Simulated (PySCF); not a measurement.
C₃H₇AlF₂ (SMILES C[CH](C)[Al]([F])[F]), singlet, at a GFN2-xTB geometry (such geometries of metal compounds can be far from the true shape); PySCF with HF/6-31G, SS(V)PE(toluene).

Here is a job for PySCF.
```python
from pyscf import gto, scf, solvent

mol = gto.Mole()
mol.atom = '''
    Al    0.15291150    0.02884268    0.82213855
    F    -0.16490820   -1.27370568    1.78598161
    F     0.37537558    1.47415530    1.58909110
    C     0.28257186   -0.13996228   -1.17795368
    C    -0.08706492    1.18627767   -1.84893486
    C    -0.57744556   -1.30777798   -1.67023008
    H     1.32312383   -0.36405880   -1.45014928
    H     0.11937922    1.14479422   -2.91878608
    H    -1.14377749    1.40936044   -1.71189095
    H     0.48843186    2.00595127   -1.42018143
    H    -0.34180907   -2.21661980   -1.11762457
    H    -0.39954512   -1.49443351   -2.72967939
    H    -1.63622745   -1.09521967   -1.53243207
'''
mol.basis = '6-31g'
mol.verbose = 4
mol.build()

mf = scf.RHF(mol)
mf = mf.PCM()
mf.with_solvent.method = 'SS(V)PE'
mf.with_solvent.eps = 2.3741
mf.kernel()
```

What the program printed (banner, timings and long lists left out):

```
PySCF version 2.14.0

[INPUT] verbose = 4
[INPUT] num. atoms = 13
[INPUT] num. electrons = 56
[INPUT] charge = 0
[INPUT] spin (= nelec alpha-beta = 2S) = 0
[INPUT] symmetry False subgroup None
[INPUT] Mole.unit = angstrom
[INPUT] Symbol           X                Y                Z      unit          X                Y                Z       unit  Magmom
[INPUT]  1 Al     0.152911500000   0.028842680000   0.822138550000 AA    0.288960856296   0.054504765898   1.553616695947 Bohr   0.0
[INPUT]  2 F     -0.164908200000  -1.273705680000   1.785981610000 AA   -0.311631333695  -2.406954898503   3.375016106410 Bohr   0.0
[INPUT]  3 F      0.375375580000   1.474155300000   1.589091100000 AA    0.709357040050   2.785749782076   3.002946965984 Bohr   0.0
[INPUT]  4 C      0.282571860000  -0.139962280000  -1.177953680000 AA    0.533983425909  -0.264490376970  -2.226009842624 Bohr   0.0
[INPUT]  5 C     -0.087064920000   1.186277670000  -1.848934860000 AA   -0.164528853857   2.241739903987  -3.493980507561 Bohr   0.0
[INPUT]  6 C     -0.577445560000  -1.307777980000  -1.670230080000 AA   -1.091213960246  -2.471342213937  -3.156277416210 Bohr   0.0
[INPUT]  7 H      1.323123830000  -0.364058800000  -1.450149280000 AA    2.500341667586  -0.687971425238  -2.740384978935 Bohr   0.0
[INPUT]  8 H      0.119379220000   1.144794220000  -2.918786080000 AA    0.225594030764   2.163347544785  -5.515706307393 Bohr   0.0
[INPUT]  9 H     -1.143777490000   1.409360440000  -1.711890950000 AA   -2.161426203542   2.663305242397  -3.235005050622 Bohr   0.0
[INPUT] 10 H      0.488431860000   2.005951270000  -1.420181430000 AA    0.923002445912   3.790698519523  -2.683753949893 Bohr   0.0
[INPUT] 11 H     -0.341809070000  -2.216619800000  -1.117624570000 AA   -0.645925529192  -4.188804344288  -2.112004347385 Bohr   0.0
[INPUT] 12 H     -0.399545120000  -1.494433510000  -2.729679390000 AA   -0.755030851206  -2.824070045272  -5.158346454970 Bohr   0.0
[INPUT] 13 H     -1.636227450000  -1.095219670000  -1.532432070000 AA   -3.092021757995  -2.069665222537  -2.895876916800 Bohr   0.0

nuclear repulsion = 293.059150682834
number of shells = 46
number of NR pGTOs = 184
number of NR cGTOs = 72
basis = 6-31g
ecp = {}

******** <class 'pyscf.solvent._attach_solvent.PCMRHF'> ********
method = PCMRHF
initial guess = minao
damping factor = 0
level_shift factor = 0
DIIS = <class 'pyscf.scf.diis.CDIIS'>
diis_start_cycle = 1
diis_space = 8
diis_damp = 0
SCF conv_tol = 1e-09
SCF conv_tol_grad = None
SCF max_cycles = 50
direct_scf = True
direct_scf_tol = 1e-13
******** <class 'pyscf.solvent.pcm.PCM'> (In testing) ********

WARN: PCM is an experimental feature. It is still in testing.
Features and APIs may be changed in the future.

lebedev_order = 29 (302 grids per sphere)
eps = 2.3741
frozen = False
Set gradient conv threshold to 3.16228e-05
Initial guess from minao.
PCM E_diel = -0.000415244594697197
Solvent Energy = -0.000415244594697197
init E= -558.871129390137
  HOMO = -0.27729736139509  LUMO = -0.00298088941711061  gap/eV = 7.46453
PCM E_diel = -0.0135754149994822
Solvent Energy = -0.0135754149994822
cycle= 1 E= -558.392892808818  delta_E= 0.478  |g|= 0.723  |ddm|= 2.85
  HOMO = -0.415259240937413  LUMO = 0.086033916020158  gap/eV = 13.64088
PCM E_diel = -0.00890741763076174
Solvent Energy = -0.00890741763076174
cycle= 2 E= -558.475953093054  delta_E= -0.0831  |g|= 0.456  |ddm|= 0.894
  HOMO = -0.396049250365868  LUMO = 0.0863604869492831  gap/eV = 13.12704
PCM E_diel = -0.0102800510678483
Solvent Energy = -0.0102800510678483
cycle= 3 E= -558.5092942154  delta_E= -0.0333  |g|= 0.0418  |ddm|= 0.276
  HOMO = -0.396077379111041  LUMO = 0.0888108651248483  gap/eV = 13.19448
PCM E_diel = -0.0102228332424572
Solvent Energy = -0.0102228332424572
cycle= 4 E= -558.510430412417  delta_E= -0.00114  |g|= 0.00701  |ddm|= 0.104
  HOMO = -0.39796733888607  LUMO = 0.0881129079414866  gap/eV = 13.22692
PCM E_diel = -0.0102171113643115
Solvent Energy = -0.0102171113643115
cycle= 5 E= -558.510480403485  delta_E= -5e-05  |g|= 0.00321  |ddm|= 0.0236
  HOMO = -0.397619448982223  LUMO = 0.0880787377548509  gap/eV = 13.21652
PCM E_diel = -0.0102135706867115
Solvent Energy = -0.0102135706867115
cycle= 6 E= -558.510487302423  delta_E= -6.9e-06  |g|= 0.00106  |ddm|= 0.0077
  HOMO = -0.397853373876645  LUMO = 0.0880261179723778  gap/eV = 13.22145
PCM E_diel = -0.0102085238692172
Solvent Energy = -0.0102085238692172
cycle= 7 E= -558.510488388324  delta_E= -1.09e-06  |g|= 0.000215  |ddm|= 0.00383
  HOMO = -0.397831335312758  LUMO = 0.0880161152741787  gap/eV = 13.22058
PCM E_diel = -0.0102073329726022
Solvent Energy = -0.0102073329726022
cycle= 8 E= -558.510488423102  delta_E= -3.48e-08  |g|= 5.94e-05  |ddm|= 0.000726
  HOMO = -0.397835566556589  LUMO = 0.0880137073258895  gap/eV = 13.22063
PCM E_diel = -0.0102071590876608
Solvent Energy = -0.0102071590876608
cycle= 9 E= -558.510488424348  delta_E= -1.25e-09  |g|= 1.29e-05  |ddm|= 9.43e-05
  HOMO = -0.397835114385495  LUMO = 0.0880135295024491  gap/eV = 13.22061
PCM E_diel = -0.0102071398467906
Solvent Energy = -0.0102071398467906
cycle= 10 E= -558.510488424457  delta_E= -1.09e-10  |g|= 2.19e-06  |ddm|= 3.31e-05
  HOMO = -0.397835039859397  LUMO = 0.0880135674513021  gap/eV = 13.22061
PCM E_diel = -0.0102071416936278
Solvent Energy = -0.0102071416936278
Extra cycle  E= -558.510488424461  delta_E= -4.09e-12  |g|= 9.16e-07  |ddm|= 3.66e-06
converged SCF energy = -558.510488424461
```
